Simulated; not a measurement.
Values are calculated unless marked as measured or tabulated.
Species: the protactinium ion Pa2+. Configuration: [Rn] 5f2 6d1.

Code: a radial shooting solver on a logarithmic mesh with Libxc functionals. Model: Dirac Kohn-Sham, PBE, spin-unpolarised, spherical densities, finite nucleus; open shells fill j = l - 1/2 first; Fermi nuclear charge, rms radius 5.6995 fm.

Energy parts (eV):
part                       energy
total                  -742483.35
kinetic                 902854.59
electron-nucleus      -1909119.58
Hartree                 276532.59
exchange-correlation    -12750.95

Orbitals (lengths in bohr, moments of r in powers of bohr; r(90%) holds 90 % of the orbital's charge):
1s1/2: occ. 2; eigenvalue (eV) -112641.4; <1/r> 120.1; <r^4> 2.080e-07; r(90%) 0.0257
2s1/2: occ. 2; eigenvalue (eV) -20961.28; <1/r> 30.30; <r^4> 0.00002838; r(90%) 0.0909
2p1/2: occ. 2; eigenvalue (eV) -20224.95; <1/r> 30.28; <r^4> 0.00001626; r(90%) 0.0788
2p3/2: occ. 4; eigenvalue (eV) -16599.97; <1/r> 22.50; <r^4> 0.00003017; r(90%) 0.0922
3s1/2: occ. 2; eigenvalue (eV) -5279.932; <1/r> 11.04; <r^4> 0.001010; r(90%) 0.221
3p1/2: occ. 2; eigenvalue (eV) -4940.870; <1/r> 10.96; <r^4> 0.0008572; r(90%) 0.213
3p3/2: occ. 4; eigenvalue (eV) -4108.167; <1/r> 8.903; <r^4> 0.001346; r(90%) 0.238
3d3/2: occ. 4; eigenvalue (eV) -3561.754; <1/r> 8.806; <r^4> 0.0008546; r(90%) 0.213
3d5/2: occ. 6; eigenvalue (eV) -3391.774; <1/r> 8.386; <r^4> 0.0009730; r(90%) 0.220
4s1/2: occ. 2; eigenvalue (eV) -1344.086; <1/r> 4.730; <r^4> 0.02065; r(90%) 0.467
4p1/2: occ. 2; eigenvalue (eV) -1190.992; <1/r> 4.623; <r^4> 0.02107; r(90%) 0.470
4p3/2: occ. 4; eigenvalue (eV) -975.1592; <1/r> 3.916; <r^4> 0.03182; r(90%) 0.521
4d3/2: occ. 4; eigenvalue (eV) -728.7311; <1/r> 3.735; <r^4> 0.03370; r(90%) 0.531
4d5/2: occ. 6; eigenvalue (eV) -688.9030; <1/r> 3.588; <r^4> 0.03781; r(90%) 0.546
4f5/2: occ. 6; eigenvalue (eV) -365.3914; <1/r> 3.315; <r^4> 0.04149; r(90%) 0.559
4f7/2: occ. 8; eigenvalue (eV) -355.1255; <1/r> 3.260; <r^4> 0.04389; r(90%) 0.567
5s1/2: occ. 2; eigenvalue (eV) -305.2481; <1/r> 2.087; <r^4> 0.3823; r(90%) 0.965
5p1/2: occ. 2; eigenvalue (eV) -246.2964; <1/r> 1.976; <r^4> 0.4631; r(90%) 1.01
5p3/2: occ. 4; eigenvalue (eV) -196.1154; <1/r> 1.716; <r^4> 0.7063; r(90%) 1.13
5d3/2: occ. 4; eigenvalue (eV) -109.5152; <1/r> 1.491; <r^4> 1.239; r(90%) 1.30
5d5/2: occ. 6; eigenvalue (eV) -102.1143; <1/r> 1.436; <r^4> 1.409; r(90%) 1.34
5f5/2: occ. 2; eigenvalue (eV) -15.0996; <1/r> 0.8771; <r^4> 18.64; r(90%) 2.50
5f7/2: occ. 0; eigenvalue (eV) -14.3826; <1/r> 0.8533; <r^4> 21.27; r(90%) 2.58
6s1/2: occ. 2; eigenvalue (eV) -57.9322; <1/r> 0.8774; <r^4> 9.376; r(90%) 2.15
6p1/2: occ. 2; eigenvalue (eV) -41.0898; <1/r> 0.7758; <r^4> 15.24; r(90%) 2.43
6p3/2: occ. 4; eigenvalue (eV) -32.9037; <1/r> 0.6706; <r^4> 25.26; r(90%) 2.76
6d3/2: occ. 1; eigenvalue (eV) -14.2472; <1/r> 0.4593; <r^4> 122.1; r(90%) 4.12
6d5/2: occ. 0; eigenvalue (eV) -13.6117; <1/r> 0.4410; <r^4> 141.4; r(90%) 4.28

The highest occupied level is 6d3/2 at -14.247 eV. The configuration is held as typed, so some empty levels lie below it. Summed over all electrons, <r^2> = 62.20 bohr^2, which gives a Langevin (diamagnetic) susceptibility term of -49.3 x 10^-6 cm^3/mol.

Time and hardware: the run behind this took 0.23 s of wall time on one thread (processor not recorded).
